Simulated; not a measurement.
A search over several starts for the lowest SCF solution of Cd(OMe)2 (C2H6CdO2) at the given spin, in a small basis.

```yaml
crystal:
  periodic: [false, false, false]
  atoms:
    - {symbol: Cd, position_ang: [0.005340, 0.000628, 0.000370]}
    - {symbol: O, position_ang: [0.002969, -0.171388, 1.968747]}
    - {symbol: C, position_ang: [0.089902, -1.399414, 2.637323]}
    - {symbol: H, position_ang: [-0.744831, -2.096325, 2.410298]}
    - {symbol: H, position_ang: [0.053830, -1.209563, 3.727568]}
    - {symbol: H, position_ang: [1.034522, -1.950911, 2.443410]}
    - {symbol: O, position_ang: [0.008020, 0.172617, -1.968079]}
    - {symbol: C, position_ang: [-0.091227, 1.399247, -2.637409]}
    - {symbol: H, position_ang: [-1.034233, 1.949326, -2.432021]}
    - {symbol: H, position_ang: [-0.069404, 1.207705, -3.727740]}
    - {symbol: H, position_ang: [0.745102, 2.098098, -2.422456]}
basis:
  gaussian: {orbitals: def2-SVP, initial_orbitals: start.molden}
hamiltonian: {xc: pbe0, dispersion: d4}
output: {orbitals: {seedname: orbitals}}
```

The file start.molden holds the orbitals of an earlier run on this structure, at another level or in another basis.

```sh
$ dft run in.yaml --threads 4 --pin off --events-out ev --progress --plain --max-ram 3916MiB
```

It prints (some lines left out):

```
Functional definition: PBE0
1295 factors; their error is unknown
mean field evaluation 1: about -10816.8979 eV, gradient 4.1e0 eV
mean field evaluation 2: about -10816.9396 eV, gradient 4.1e-2 eV
mean field evaluation 4: about -10817.0716 eV, gradient 1.1e-4 eV
mean field evaluation 8: about -10806.5727 eV, gradient 6.9e1 eV
mean field evaluation 16: about -10817.0715 eV, gradient 1.7e-1 eV
mean field -10817.07158475 eV, -397.5200486653 hartree, gradient 7.3e-6 eV, S^2 0.000000; 1 other end points of the search recorded, 0 dependent functions left out
reference -10817.07161924 eV, -397.5200499326 hartree; 27, 27 occupied and 90, 90 virtual orbitals, 1295 factors
Total energy: -10817.22290313 eV, -397.5256095130 hartree
```

It took 1.8 s on 4 threads of Arm Neoverse V1 on a shared host.

In the def2 sets Cd takes a core potential; there is no spin–orbit coupling.
